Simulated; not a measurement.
Neutral gallium, 31 electrons, occupied as [Ar] 3d10 4s2 4d1 (not the ground configuration). All-electron calculation, scalar-relativistic Kohn-Sham, B86b exchange with PBE correlation, spin-unpolarised, spherical densities, finite nucleus; Fermi nuclear charge, rms radius 3.9973 fm. Program: a radial shooting solver on a logarithmic mesh with Libxc functionals.

Radial electron density D(r) = 4 pi r^2 rho(r):

| r (bohr) | D(r) (e/bohr) |
|---|---|
| 0.006666 | 8.296 |
| 0.009107 | 13.10 |
| 0.01244 | 19.58 |
| 0.017 | 27.17 |
| 0.02341 | 34.32 |
| 0.03198 | 37.90 |
| 0.04369 | 36.30 |
| 0.05968 | 31.77 |
| 0.08154 | 31.10 |
| 0.1123 | 38.24 |
| 0.1534 | 43.95 |
| 0.2096 | 36.55 |
| 0.2863 | 23.52 |
| 0.3943 | 22.35 |
| 0.5387 | 26.70 |
| 0.7359 | 20.97 |
| 1.005 | 10.30 |
| 1.384 | 3.997 |
| 1.891 | 1.878 |
| 2.584 | 0.8739 |
| 3.53 | 0.2766 |
| 4.861 | 0.08904 |
| 6.641 | 0.09588 |
| 9.073 | 0.1098 |
| 12.4 | 0.06753 |
| 17.07 | 0.01468 |
| 23.32 | 0.001163 |

D(r) has 4 maxima, at r = 0.0338, 0.153, 0.543, 8.65 bohr, and minima at 0.0723, 0.341, 5.35 bohr, inside which lie 2.09, 10.92, 30.11 electrons.

Timing: the calculation behind this needed 0.17 s (wall time) on one thread (processor not recorded).
